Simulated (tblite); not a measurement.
Compound: C₉H₈P₂.
Numbering: `[CH:1]#[C:2][c:3]1[p:4][cH:5][c:6]([CH:7]=[CH2:8])[c:9]([CH3:10])[p:11]1` (hydrogens: H12 on C1; H13 on C5; H14 on C7; H15, H16 on C8; H17, H18, H19 on C10)

Computed with GFN2-xTB (tblite), gas phase: L-BFGS steps from a force-field or distance-geometry start until the largest atomic force falls under 0.01 eV/Å.

Step 16: E = -768.2338 eV
```
atom  x, y, z in Å  |  force x, y, z in eV/Å
C1      3.0163    3.4790   -1.9385   -0.030  -0.040   0.026
C2      2.3087    2.6654   -1.4027    0.035   0.046  -0.005
C3      1.4754    1.7214   -0.7686    0.004   0.020   0.013
P4      1.3125    1.8969    0.9660   -0.013  -0.013   0.006
C5      0.2409    0.6088    1.3806    0.007  -0.005  -0.019
C6     -0.3804   -0.3663    0.6001   -0.016  -0.007   0.009
C7     -1.2475   -1.3469    1.2676    0.027   0.017  -0.006
C8     -1.5526   -1.4401    2.5582    0.005  -0.006  -0.028
C9     -0.2274   -0.4600   -0.7921   -0.026  -0.023   0.040
C10    -0.9371   -1.5387   -1.5725    0.003   0.010  -0.010
P11     0.7399    0.5527   -1.8366   -0.025  -0.002   0.047
H12     3.6341    4.1869   -2.4046    0.001  -0.002  -0.004
H13     0.0358    0.5792    2.4447   -0.004  -0.021  -0.032
H14    -1.6881   -2.0845    0.6127    0.018   0.015   0.052
H15    -1.1867   -0.7830    3.3320   -0.019  -0.030  -0.101
H16    -2.2153   -2.2247    2.8884    0.048   0.060   0.057
H17    -0.7869   -1.3862   -2.6406    0.040   0.011  -0.027
H18    -2.0095   -1.5277   -1.3834   -0.014  -0.012  -0.030
H19    -0.5422   -2.5229   -1.3182   -0.041  -0.017   0.010
```

Step 17: E = -768.2348 eV
```
atom  x, y, z in Å  |  force x, y, z in eV/Å
C1      3.0158    3.4779   -1.9379   -0.027  -0.035   0.024
C2      2.3081    2.6650   -1.4020    0.032   0.044   0.000
C3      1.4752    1.7221   -0.7683   -0.020  -0.009   0.037
P4      1.3126    1.8970    0.9666   -0.021  -0.019   0.021
C5      0.2408    0.6090    1.3819    0.009  -0.006  -0.023
C6     -0.3801   -0.3660    0.6007   -0.002   0.008  -0.010
C7     -1.2461   -1.3462    1.2676    0.020   0.012  -0.016
C8     -1.5516   -1.4389    2.5573    0.012   0.000  -0.016
C9     -0.2279   -0.4598   -0.7913   -0.029  -0.030   0.020
C10    -0.9378   -1.5389   -1.5723    0.009   0.012  -0.016
P11     0.7395    0.5537   -1.8362   -0.043  -0.023   0.053
H12     3.6327    4.1851   -2.4036    0.028   0.027  -0.023
H13     0.0337    0.5760    2.4457    0.012  -0.001  -0.041
H14    -1.6866   -2.0837    0.6147    0.005  -0.012   0.014
H15    -1.1848   -0.7805    3.3276   -0.012  -0.008  -0.054
H16    -2.2128   -2.2227    2.8888    0.025   0.035   0.068
H17    -0.7838   -1.3854   -2.6396    0.036   0.009  -0.036
H18    -2.0113   -1.5296   -1.3879   -0.003   0.005  -0.020
H19    -0.5456   -2.5247   -1.3195   -0.030  -0.008   0.020
```

Task: Estimate the geometry and energy of step 18. (The exact step hangs on the optimiser's Hessian estimate; all steps are aligned on step 17, rigid shifts and turns removed.)

Result: E = -768.2355 eV, largest force 0.069 eV/Å
```
atom  x, y, z in Å  |  force x, y, z in eV/Å
C1      3.0155    3.4771   -1.9374   -0.007  -0.010   0.008
C2      2.3078    2.6650   -1.4011    0.011   0.020   0.013
C3      1.4747    1.7226   -0.7675   -0.029  -0.021   0.043
P4      1.3122    1.8967    0.9674   -0.014  -0.009   0.030
C5      0.2408    0.6089    1.3823    0.007  -0.006  -0.022
C6     -0.3800   -0.3657    0.6011    0.004   0.010  -0.020
C7     -1.2447   -1.3455    1.2673    0.004  -0.005  -0.018
C8     -1.5507   -1.4381    2.5562    0.014   0.004  -0.003
C9     -0.2288   -0.4603   -0.7903   -0.024  -0.026  -0.006
C10    -0.9382   -1.5390   -1.5725    0.006   0.004  -0.021
P11     0.7385    0.5541   -1.8348   -0.042  -0.025   0.041
H12     3.6321    4.1841   -2.4032    0.033   0.032  -0.027
H13     0.0324    0.5736    2.4457    0.020   0.010  -0.035
H14    -1.6854   -2.0833    0.6165   -0.004  -0.033  -0.020
H15    -1.1836   -0.7788    3.3234    0.004   0.023  -0.006
H16    -2.2105   -2.2205    2.8904    0.003   0.008   0.068
H17    -0.7808   -1.3846   -2.6395    0.030   0.005  -0.030
H18    -2.0126   -1.5309   -1.3915    0.005   0.018  -0.017
H19    -0.5487   -2.5261   -1.3200   -0.022   0.001   0.022
```

The energy changes by -0.0007 eV. The first-order estimate −F·Δx gives -0.0010 eV and the mean of the old and new forces, exact on a quadratic surface, -0.0007 eV. The step makes an angle of 58° with the force vector and moves no atom by more than 0.005 Å.

What follows is the cost of the whole relaxation. Hardware: an Arm Neoverse V1 with one thread, shared host with 32 logical CPUs at a one-minute load of 9.6. Cost: 1.1 s wall.
